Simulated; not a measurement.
Sb2, charge +1, doublet, at a GFN2-xTB geometry (a state made from the parent by changing its charge; the spin is typed, not shown lowest) (core potentials on Sb); BLYP/def2-SVP.

This input is right and runs as meant.

The input:
Input:
```yaml
crystal:
  periodic: [false, false, false]
  atoms:
    - {symbol: Sb, position_ang: [-0.00000000, -0.00000000, -1.34486088]}
    - {symbol: Sb, position_ang: [0.00000000, 0.00000000, 1.34486088]}
basis:
  gaussian:
    orbitals: def2-SVP
hamiltonian:
  xc: blyp
total_charge: 1
magnetization: {spin_polarized: true, initial_magnetization: 1}
```

It converges to -480.13116 Eh.

Edit:
Input:
```diff
-    - {symbol: Sb, position_ang: [0.00000000, 0.00000000, 1.34486088]}
+    - {symbol: Sb, position_ang: [0.00000000, 0.00000000, -0.53794435]}
 basis:
```

Q: Predict the outcome of the edited job.

A: Two atoms were placed far too close. The run ends without an error, but with the wrong result: -447.07496 Eh against -480.13116 Eh for the correct input (33.06 Eh).

Edit:
```diff
   xc: blyp
-total_charge: 1
+total_charge: 2
 magnetization: {spin_polarized: true, initial_magnetization: 1}
```

Q: What does the program do after this edit?

A: The charge was typed as 2. The program stops before any SCF cycle: `Error: a molecule whose nuclei and cores have a total charge of 46 cannot have a net charge of 2 together with 1 unpaired electrons`.

Edit:
```diff
 total_charge: 1
-magnetization: {spin_polarized: true, initial_magnetization: 1}
+magnetization: {spin_polarized: true, initial_magnetization: 3}
```

Q: Predict the outcome of the edited job.

A: 3 unpaired electrons were typed, another state of the same parity. The run ends without an error, but with the wrong result: -480.08595 Eh against -480.13116 Eh for the correct input (28.37 kcal/mol). Signs: <S^2> 3.75 in place of 0.75.

Edit:
```diff
   atoms:
-    - {symbol: Sb, position_ang: [-0.00000000, -0.00000000, -1.34486088]}
+    - {symbol: Sb, position: [-0.00000000, -0.00000000, -1.34486088]}
```

Q: What happens when this is run?

A: position was typed without its unit. The program stops before any SCF cycle: `Error: invalid value for 'crystal.atoms': an atom of a molecule in open space has symbol and position_ang alone`.
